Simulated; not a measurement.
BH5S (SMILES B.S) moved off its minimum; all values from the program, cores frozen in correlated methods.
(charge 0, multiplicity 1)
```xyz
7

B     -1.3067    -0.7367    -0.1162
H     -1.3146    -1.1155     1.0452
H     -1.8674     0.2786    -0.1433
H     -1.1059    -1.3355    -1.0074
S      0.4142     0.3840     0.0507
H      1.5452    -0.5985     0.0795
H      0.6402     0.7953    -1.2311
```

```json
[
 {"level": "HF/def2-TZVPP", "largest force (eV/Å)": "4.01", "on atom": "B1", "rms difference from CCSD(T)/aug-cc-pV(T+d)Z (eV/Å)": "0.327", "dipole (D)": "3.29"},
 {"level": "PBE/def2-TZVPP", "largest force (eV/Å)": "3.85", "on atom": "B1", "rms difference from CCSD(T)/aug-cc-pV(T+d)Z (eV/Å)": "0.232", "dipole (D)": "3.24"},
 {"level": "r2SCAN/def2-TZVPP", "largest force (eV/Å)": "3.91", "on atom": "B1", "rms difference from CCSD(T)/aug-cc-pV(T+d)Z (eV/Å)": "0.121", "dipole (D)": "3.27"},
 {"level": "B3LYP/def2-TZVPP", "largest force (eV/Å)": "3.80", "on atom": "B1", "rms difference from CCSD(T)/aug-cc-pV(T+d)Z (eV/Å)": "0.069", "dipole (D)": "3.24"},
 {"level": "wB97M-V/def2-TZVPP", "largest force (eV/Å)": "3.86", "on atom": "B1", "rms difference from CCSD(T)/aug-cc-pV(T+d)Z (eV/Å)": "0.063", "dipole (D)": "3.31"},
 {"level": "MP2/aug-cc-pV(T+d)Z", "largest force (eV/Å)": "3.95", "on atom": "B1", "rms difference from CCSD(T)/aug-cc-pV(T+d)Z (eV/Å)": "0.085", "dipole (D)": "3.23"},
 {"level": "CCSD(T)/aug-cc-pV(T+d)Z", "largest force (eV/Å)": "3.87", "on atom": "B1", "rms difference from CCSD(T)/aug-cc-pV(T+d)Z (eV/Å)": "0.000", "dipole (D)": "3.21"}
]
```

The differences count from one level among others, with limits of its own. Forces at CCSD(T)/aug-cc-pV(T+d)Z (eV/Å):

```csv
atom,Fx,Fy,Fz
B1,0.775,1.786,3.339
H2,-0.068,-0.457,-0.511
H3,-1.302,0.742,-0.530
H4,0.114,-1.989,-2.412
S5,2.398,-1.623,-0.155
H6,-1.938,1.868,-0.245
H7,0.020,-0.327,0.514
```
